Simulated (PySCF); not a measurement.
A species of formula C7H7N has this rotational fingerprint, computed with CAM-B3LYP/def2-SVPD in PySCF (dipole) on a GFN2-xTB geometry, gas phase:

- Rotational constants: A = 7348, B = 1159, C = 1001 MHz
- Dipole components: |μa| = 0.71 D, |μb| = 1.50 D, |μc| = 0.00 D
- Inertial defect: 0.00 u·Å²
- κ: -0.95

Question: Which candidate fits, each taken in the one conformer that was computed?
A. `[H]/[N:8]=[CH:7]/[CH2:6][C:5]#[C:4][C:3]#[C:2][CH3:1]` with C5–C6–C7–N8 -129°
B. `N#C[C@@H]1[C@H]2C[C@@H]3[C@H]2[C@H]13`
C. `[CH2:1]=[N:2][c:3]1[cH:4][cH:5][cH:6][cH:7][cH:8]1` with C1–N2–C3–C4 48°
D. `[H]/[N:1]=[CH:2]/[CH:3]=[C:4]1[CH:5]=[CH:6][CH:7]=[CH:8]1` with N1–C2–C3–C4 180°

Answer: D. It is [H]/N=C/C=C1C=CC=C1, a near-prolate asymmetric top, point group Cs. The candidates at the same level (rigid rotor, commonest isotopes):

| SMILES | A (MHz) | B (MHz) | C (MHz) | μa (D) | μb (D) | μc (D) | Δ (u·Å²) | point group | rotor |
| --- | --- | --- | --- | --- | --- | --- | --- | --- | --- |
| N#C[C@@H]1[C@H]2C[C@@H]3[C@H]2[C@H]13 | 5854 | 1683 | 1564 | 4.38 | 0.18 | 0.68 | -63.35 | C1 | near-prolate asymmetric top |
| [H]/N=C/C=C1C=CC=C1 | 7348 | 1159 | 1001 | 0.71 | 1.50 | 0.00 | 0.00 | Cs | near-prolate asymmetric top |
| [H]/N=C/CC#CC#CC | 11118 | 587.0 | 567.7 | 1.38 | 0.49 | 1.58 | -16.13 | C1 | near-prolate asymmetric top |
| C=Nc1ccccc1 | 5287 | 1636 | 1277 | 0.18 | 1.03 | 1.03 | -8.73 | C1 | asymmetric top |

`[H]/N=C/CC#CC#CC` has A 51 % too high; `N#C[C@@H]1[C@H]2C[C@@H]3[C@H]2[C@H]13` has C 56 % too high; `C=Nc1ccccc1` has B 41 % too high. In the right answer the mirror of this Cs structure is the ab plane, so μc vanishes by symmetry. No structure here is proved a minimum.

Run times: 4 timed runs behind this (TDDFT CAM-B3LYP/def2-SVPD; inputs of 15 atoms) took 35 s to 2.1 min of wall time each, on one thread of various Arm Neoverse and Intel Xeon processors (where recorded). Some hosts were shared with other jobs.
